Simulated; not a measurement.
Question: All-electron atom: neutral neptunium in [Rn] 5f4 6d1 7s2. All-electron calculation, scalar-relativistic Kohn-Sham, MS2 meta-GGA, spin-polarised, spherical densities, finite nucleus; open shells are filled with parallel spins first (spin-orbit coupling, left out, can overturn this in heavy ions); meta-GGA in the generalised Kohn-Sham scheme; Fermi nuclear charge, rms radius 5.7436 fm. Program: a radial shooting solver on a logarithmic mesh with Libxc functionals. Some entries of the table are withheld. Estimate them.

orbital,occ.,eigenvalue (eV),<r> (bohr)
1s down,1,-119095.0,0.01343
1s up,1,-119095.0,0.01343
2s up,1,-22375.75,0.05637
2s down,1,-22375.73,0.05637
2p up,3,-18523.73,0.05269
2p down,3,-18523.71,0.05269
3s up,1,-5676.473,0.1454
3s down,1,-5676.203,0.1454
3p up,3,-4607.694,0.1499
3p down,3,-4607.372,0.1499
3d up,5,-3693.640,0.1365
3d down,5,-3693.352,0.1365
4s up,1,-1460.798,0.3145
4s down,1,-1460.579,0.3146
4p up,3,-1111.113,0.3391
4p down,3,-1110.918,0.3391
4d up,5,-763.2111,0.3518
4d down,5,-762.9499,0.3518
4f up,7,-397.4150,0.3474
4f down,7,-396.9817,0.3474
5s up,1,-326.6131,0.6543
5s down,1,-325.5534,0.6534
5p up,3,-218.7806,0.7363
5p down,3,-217.3092,0.7346
5d up,5,-105.7577,0.8624
5d down,5,-103.6738,0.8599
6s up,1,-50.6763,1.438
6s down,1,-48.4577,1.448
6p up,3,(1),1.777
6p down,3,(2),1.791
5f up,4,-5.1410,1.399
7s up,1,(3),3.915
7s down,1,(4),4.197
6d up,1,-2.7405,3.115
5f down,0,-2.5931,1.441
6d down,0,-1.4798,3.526

Answer: 
(1) 6p up eigenvalue (eV): -24.8219
(2) 6p down eigenvalue (eV): -22.9758
(3) 7s up eigenvalue (eV): -4.6205
(4) 7s down eigenvalue (eV): -3.8756

Run time: the calculation behind this took 0.25 s of wall time on one thread (processor not recorded).
